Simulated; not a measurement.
Consider the formal exchange of groups at the Si–C bond: `OC([SiH3])[TeH]` + `[SiH3]N[SiH2]Cl` → `[SiH3][SiH2]N[SiH2]Cl` + `OC[TeH]`.

Computed with an electronic-structure code on PBE0-D4/def2-TZVP structures; ΔE is electronic, products minus reactants. CBS: MP2 limit from def2 TZ/QZ plus the TZ coupled-cluster correction, frozen cores. Functionals use def2-TZVPP. B3LYP here is the variant with VWN-RPA as its local correlation; programs differ in this. Elements past krypton have def2 core potentials. For Te outer-core shells are correlated without core-valence functions, which leaves a few kJ/mol of doubt a bond. Each species was taken in one conformer, which may not be the lowest.

`OC([SiH3])[TeH]`:

```xyz
10

O     1.638   -0.109   -0.479
C     0.259   -0.267   -0.321
Si   -0.244    0.243    1.428
Te   -0.925    0.947   -1.709
H     1.879   -0.301   -1.391
H    -0.083   -1.285   -0.535
H    -1.635   -0.219    1.661
H    -0.175    1.723    1.546
H     0.670   -0.375    2.425
H    -1.386   -0.357   -2.626
```

`[SiH3]N[SiH2]Cl`:

Z-matrix (Å, degrees):
```
Si
N 1 1.734
H 1 1.484 2 106.6
H 1 1.487 2 112.3 3 120.0
H 1 1.487 2 110.5 3 -119.6
Si 2 1.708 1 127.5 3 -13.2
H 2 1.011 1 116.1 3 179.3
Cl 6 2.065 2 113.2 1 -84.2
H 6 1.479 2 109.4 1 157.8
H 6 1.477 2 108.8 1 33.9
```

`[SiH3][SiH2]N[SiH2]Cl`:

```xyz
13

Si   -0.833   -1.080   -1.480
Si   -1.249    0.634    0.062
N     0.071    0.790    1.186
Si    1.637    0.128    1.052
Cl    2.894    1.228   -0.161
H    -0.747   -2.407   -0.816
H    -1.978   -1.095   -2.432
H     0.420   -0.833   -2.241
H    -2.506    0.343    0.808
H    -1.478    1.904   -0.683
H    -0.040    1.507    1.892
H     1.532   -1.208    0.427
H     2.277    0.089    2.385
```

`OC[TeH]`:

```xyz
7

O    -0.293    0.285   -1.424
C    -0.550   -0.164   -0.136
Te    0.410    0.979    1.452
H     0.655    0.274   -1.578
H    -0.253   -1.201    0.037
H    -1.619   -0.061    0.041
H     1.650   -0.111    1.607
```

| level | ΔE (kcal/mol) | difference from CCSD(T)/CBS |
| --- | --- | --- |
| PBE-D4 | -5.3 | -3.7 |
| r2SCAN-D4 | -3.7 | -2.1 |
| PBE0-D4 | -4.9 | -3.3 |
| B3LYP-D4 | -2.9 | -1.3 |
| ωB97X-V | -2.9 | -1.3 |
| ωB97M-V | -1.5 | 0.1 |
| B2PLYP | -1.6 | 0.0 |
| PBE | -5.1 | -3.5 |
| r2SCAN | -3.5 | -1.9 |
| PBE0 | -4.7 | -3.1 |
| B3LYP | -2.6 | -1.0 |
| HF/def2-TZVPP | -1.1 | 0.5 |
| MP2/def2-TZVPP | -0.1 | 1.5 |
| SCS-MP2/def2-TZVPP | -0.1 | 1.5 |
| CCSD/def2-TZVPP | -2.0 | -0.4 |
| CCSD(T)/def2-TZVPP | -2.0 | -0.4 |
| HF/def2-QZVPP | -0.9 | 0.7 |
| MP2/def2-QZVPP | 0.1 | 1.7 |
| SCS-MP2/def2-QZVPP | 0.1 | 1.7 |
| HF/CBS(def2) | -0.9 | 0.7 |
| MP2/CBS(def2) | 0.2 | 1.8 |
| CCSD/CBS(def2) | -1.7 | -0.1 |
| CCSD(T)/CBS | -1.6 | 0 |

Largest T1 diagnostic among the species: 0.012.

CCSD(T)/CBS has its own doubt, a few kJ/mol and more with outer-core shells, so smaller differences from it don't rank the levels.

Wall times of runs on species here (7 to 13 atoms): PBE-D4/def2-TZVPP single point (4 runs), 2.2 to 5.5 s each; r2SCAN-D4/def2-TZVPP single point (4 runs), 3.9 to 8.5 s each; wB97X-V/def2-TZVPP single point (4 runs), 7 to 13 s each; wB97M-V/def2-TZVPP single point (4 runs), 9.5 to 21 s each; PBE0-D4/def2-TZVP relaxation (4 runs), 19 to 84 s each; CCSD(T)/def2-TZVPP single point (4 runs), 49 s to 8.8 min each. They ran on 2 to 4 threads of Arm Neoverse V1 (where recorded). Some hosts were shared, so the times are rough. The program was a development build.
